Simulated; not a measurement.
Exchange energies: the exact (Fock) value of the Kohn-Sham orbitals and density-functional approximations, as 100 (|E| - |E exact|)/|E exact|, negative where the magnitude is too small. Species: Ga3+ [Ar] 3d10; C3+ [He] 2s1; Au [Xe] 4f14 5d10 6s1; B4+ 1s1. Method: non-relativistic Kohn-Sham, exchange-only B88, spin-polarised, spherical densities, point nucleus; computed with a radial shooting solver on a logarithmic mesh with Libxc functionals. Every spin shell is full or empty, so the densities are truly spherical. Functionals are evaluated on that one density, not self-consistently.

| functional | Ga3+ | C3+ | Au | B4+ |
|---|---|---|---|---|
| exact (hartree) | -72.7405 | -3.94393 | -338.019 | -1.55772 |
| LDA | -5.78 | -13.31 | -3.78 | -14.19 |
| PBEsol | -2.52 | -5.59 | -1.76 | -6.28 |
| RPBE | +0.03 | +0.33 | -0.18 | -0.33 |
| SOGGA | -2.55 | -5.77 | -1.77 | -6.50 |
| B86b | +0.23 | -0.38 | +0.04 | -1.07 |
| APBE | +0.61 | +0.28 | +0.29 | -0.48 |
| SCAN | +0.33 | -0.10 | +0.09 | +0.04 |
| MS2 | -0.26 | +0.43 | -0.63 | +0.05 |

Run times: 4 timed runs behind this took 0.04 to 0.27 s of wall time each, on one thread (processor not recorded).
